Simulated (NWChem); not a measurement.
```
                SMILES   formula  geometry optimised at
-  -------------------  --------  ---------------------
A          [F][Ca][SH]     CaHSF          PBE0/def2-SVP
B  [Cl][Bi]([Cl])[TeH]  BiHTeCl2          PBE0/def2-SVP
C   [OH][In]([OH])[SH]   InH3SO2          PBE0/def2-SVP
D         [OH2]->[CuH]     CuH3O          PBE0/def2-SVP
```

Problem. Rank by dipole moment, lowest first, as NWChem gives it at MN15/def2-SVP; def2 core potentials past Kr. Flexible species stand in one conformer each, which need not be the lowest.

Solution. C (0.67 D), B (3.89 D), A (4.27 D), D (6.26 D)
